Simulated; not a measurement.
Results of a calculation; reference values are marked as such.
Problem. U75+, 17 electrons, occupied as [Ne] 3s2 3p5. Level of theory: scalar-relativistic Kohn-Sham, PBEsol, spin-polarised, spherical densities, finite nucleus; open shells are filled with parallel spins first (spin-orbit coupling, left out, can overturn this in heavy ions); Fermi nuclear charge, rms radius 5.8571 fm (a radial shooting solver on a logarithmic mesh with Libxc functionals). Some entries of the table are withheld. Estimate them.

orbital,occ.,eigenvalue (hartree),r(max) (bohr)
1s up,1,-4503.783,0.008133
1s down,1,-4503.597,0.008133
2s up,1,-1034.106,0.04815
2s down,1,-1033.974,0.04815
2p up,3,-900.8361,0.04105
2p down,3,-900.6545,0.04105
3s up,1,(1),0.1317
3s down,1,(2),0.1317
3p up,3,-370.8446,0.1327
3p down,2,-370.3931,0.1327
3d up,0,-344.0327,0.1063
3d down,0,-343.6460,0.1063
4s up,0,-215.0531,0.2648
4s down,0,-214.8826,0.2650

Solution. 
(1) 3s up eigenvalue (hartree): -409.1321
(2) 3s down eigenvalue (hartree): -408.6785

Run time: the calculation behind this needed 0.13 s of wall time on one thread (processor not recorded).
